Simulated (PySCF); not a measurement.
Compound: C2H5AsSi.
SMILES with atom numbers: `[CH:1]#[C:2][SiH2:3][AsH2:4]` (hydrogens: H5 on C1; H6, H7 on Si3; H8, H9 on As4)

Level of theory: PBE0-D3(BJ)/def2-SVP geometry optimisation, gas phase in PySCF 2.14.0.

(1) List the bond lengths and angles at this level.

Answers

(1) 
```tsv
bond	length (Å)	order
C1≡C2	1.217	triple
C2–Si3	1.833	single
Si3–As4	2.371	single
C1–H5	1.076	single
Si3–H6, Si3–H7	1.493	single
As4–H8, As4–H9	1.526	single
```

Bonds in one row agree within 0.01 Å and their mean is given. Orders are formal, as drawn. A selection of angles:
```tsv
angle	degrees
C2–C1–H5	179.3
C1–C2–Si3	177.8
C2–Si3–As4	107.5
C2–Si3–H6	109.3
As4–Si3–H6	108.6
As4–Si3–H7	113.2
H6–Si3–H7	109.2
Si3–As4–H8	91.7
H8–As4–H9	92.3
```

Si3 (SiH2 silicon) is distorted tetrahedral (angles from 107.5° to 113.2°). The 4 heavy atoms lie in one plane (0.002 Å rms). As4 (arsenic bonded to Si and 2 H) is pyramidal (angles 92.3°, 91.7° and 91.5°, sum 275.5°, 0.95 Å off the plane of its three neighbours).

Not checked by PBE0-D3(BJ)/def2-SVP frequencies. The numbers are those of one conformer (C2–Si3–As4–H -167° and -74°).

Time: 25 s; peak memory 0.42 GiB. Hardware: an Arm Neoverse V1 with one thread, on a shared host. This is the geometry optimisation.
